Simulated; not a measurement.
Computed with an electronic-structure code on PBE0-D4/def2-TZVP structures; ΔE is electronic, products minus reactants. CCSD(T)/CBS is the MP2 limit (def2-TZVPP, def2-QZVPP) plus CCSD(T) − MP2 in def2-TZVPP, frozen cores. DFT in def2-TZVPP. B3LYP here is the variant with VWN-RPA as its local correlation; programs differ in this. For Se outer-core shells are correlated without core-valence functions, which leaves a few kJ/mol of doubt a bond. Scalar relativity is left out up to krypton. Each species was taken in one conformer, which may not be the lowest.

Consider the formal exchange of groups at the Se–Si bond: `[SeH][SiH]1CS1` + `C1CO1` → `[SeH]C1CO1` + `C1[SiH2]S1`.

```
             level  ΔE (kcal/mol)  difference from CCSD(T)/CBS
            PBE-D4           26.4                         -0.9
         r2SCAN-D4           27.2                         -0.1
           PBE0-D4           27.5                          0.2
          B3LYP-D4           26.5                         -0.8
           ωB97X-V           26.0                         -1.3
           ωB97M-V           26.4                         -0.9
            B2PLYP           26.3                         -1.0
               PBE           26.0                         -1.3
            r2SCAN           27.1                         -0.2
              PBE0           27.2                         -0.1
             B3LYP           25.9                         -1.4
     HF/def2-TZVPP           27.3                          0.0
    MP2/def2-TZVPP           26.9                         -0.4
SCS-MP2/def2-TZVPP           26.0                         -1.3
   CCSD/def2-TZVPP           26.1                         -1.2
CCSD(T)/def2-TZVPP           25.9                         -1.4
     HF/def2-QZVPP           27.3                          0.0
    MP2/def2-QZVPP           27.7                          0.4
SCS-MP2/def2-QZVPP           26.8                         -0.5
      HF/CBS(def2)           27.3                          0.0
     MP2/CBS(def2)           28.3                          1.0
    CCSD/CBS(def2)           27.5                          0.2
       CCSD(T)/CBS           27.3                            0
```

Largest T1 diagnostic among the species: 0.012.

From PBE to PBE0 (25 % exact exchange), in def2-TZVPP and without D4, ΔE moves by +1.1 kcal/mol.

CCSD(T)/CBS has its own doubt, a few kJ/mol and more with outer-core shells, so smaller differences from it don't rank the levels.

Wall times of runs on species here (7 to 8 atoms): PBE-D4/def2-TZVPP single point (4 runs), 1 to 3.6 s each on 2 to 4 threads; r2SCAN-D4/def2-TZVPP single point (4 runs), 1.4 to 4.6 s each on 2 to 4 threads; B97M-V/def2-TZVPP single point (3 runs), 2.4 to 7.5 s each on 2 threads; wB97M-V/def2-TZVPP single point (4 runs), 3.7 to 13 s each on 2 to 4 threads; PBE0-D4/def2-TZVP relaxation (4 runs), 6.5 to 25 s each on 2 to 4 threads; PBE0-D4/def2-TZVP vibrational analysis (3 runs), 15 s to 1.8 min each on 2 threads. They ran on AMD EPYC 7R43 or AMD EPYC 9R45 (where recorded). Some hosts were shared with other jobs. The program was a development build.
